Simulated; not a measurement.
Program: an electronic-structure code.

Input file:

```yaml
crystal:
  periodic: [false, false, false]
  atoms:
    - { symbol: Ti, position_ang: [-0.26857, -0.360569, -0.111741] }
    - { symbol: O, position_ang: [-0.349612, 0.509013, 1.49528] }
    - { symbol: H, position_ang: [-1.095969, 0.763801, 2.06816] }
    - { symbol: O, position_ang: [1.372757, -0.078406, -0.696363] }
    - { symbol: H, position_ang: [2.096495, 0.368656, -0.190454] }
    - { symbol: F, position_ang: [-1.461665, 0.269515, -1.236483] }
    - { symbol: F, position_ang: [-0.570397, -2.078875, 0.10808] }
    - { symbol: Br, position_ang: [2.613603, 1.548287, 1.905415] }
    - { symbol: H, position_ang: [1.182559, 1.165478, 1.931606] }
basis:
  gaussian: { orbitals: def2-SVP }
hamiltonian:
  xc: pbe
  dispersion: d4
neb:
  order_check: false
  images: 2
  f_tol: 0.03
  max_iterations: 8
  climbing: true
  final_atoms:
    - { symbol: Ti, position_ang: [-0.09622264, 0.45142288, -0.55874801] }
    - { symbol: O, position_ang: [1.07634875, -0.27690371, 2.28116074] }
    - { symbol: H, position_ang: [0.11831977, -0.47258455, 2.33733378] }
    - { symbol: O, position_ang: [1.33356058, -0.53707789, -0.33659676] }
    - { symbol: H, position_ang: [1.48832169, -0.63129759, 0.66195714] }
    - { symbol: F, position_ang: [-0.58428893, 0.4423405, -2.23545055] }
    - { symbol: F, position_ang: [-1.33058177, -0.21285166, 0.51945209] }
    - { symbol: Br, position_ang: [0.40274044, 2.64298762, 0.26358981] }
  initial_path: idpp
```

Launched with:

```bash
$ dft run input.yaml --threads 4 --pin off --max-ram 5120MiB --backend cpu --events-out ev --progress --plain --runs-dir out
```

Task: Does this input run?

Result: The program refused the input.

```
Error: invalid value for `neb.final_atoms`: lists 8 atoms but crystal.atoms has 9 — the final endpoint must contain the same atoms in the same order
```

The PBE-D4/def2-SVP path search behind this (9 atoms in its input) lasted 0.03 s of wall time on 4 threads of Arm Neoverse V1. The host was shared, so the time is rough. The program was a development build.
